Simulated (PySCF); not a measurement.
Input for PySCF:
```python
from pyscf import gto, scf, dft, solvent

mol = gto.M(
    atom='''
F    -1.32500768   -0.47560841   -1.48705646
Si   -0.75078381    0.18689973   -0.16877108
F    -1.02187915    1.73061477   -0.39232787
F    -1.72936359   -0.25263065    0.98798829
Se    1.33236202   -0.34758477    0.33156406
H     1.89691840    0.17990477   -0.88781837
''',
    basis='6-31g',
    verbose=4,
)

mf = dft.RKS(mol)
mf.xc = 'pbe'
mf = mf.PCM()
mf.with_solvent.method = 'IEF-PCM'
mf.with_solvent.eps = 19.264
mf.kernel()
```

What is the computed HOMO energy (PBE/6-31G, IEF-PCM(2-propanol) in PySCF)?

-6.81 eV

Predict the dipole moment from PBE/6-31G, IEF-PCM(2-propanol).

3.21 D

Give the nuclear repulsion energy at the level PBE/6-31G, IEF-PCM(2-propanol).

463.2501 Eh

What Mulliken (on the basis functions themselves) charges in atom order does PBE/6-31G, IEF-PCM(2-propanol) give?

F1 -0.39, Si2 1.15, F3 -0.39, F4 -0.39, Se5 -0.08, H6 0.09

Give the HOMO-LUMO gap at the level PBE/6-31G, IEF-PCM(2-propanol).

5.43 eV

Predict the total energy from PBE/6-31G, IEF-PCM(2-propanol).

-2990.0374 Eh
